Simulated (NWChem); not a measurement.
```tsv
	SMILES	formula	geometry optimised at
A	N[SiH2][SiH2]N	Si2N2H8	PBE0/def2-SVP
B	CC(Cl)(F)Cl	C2H3Cl2F	PBE0/def2-SVP
C	[F][Bi]([F])[F]	BiF3	PBE-D3(BJ)/def2-SVP
D	[Cl][Zr]([OH])([OH])[Cl]	ZrH2O2Cl2	PBE0/def2-SVP
```

Task: Rank by dipole moment, lowest first, as NWChem gives it at PBE/def2-SVP; def2 core potentials past Kr. Flexible species stand in one conformer each, which need not be the lowest.

Result: B (1.80 D), A (2.20 D), D (4.00 D), C (4.67 D)
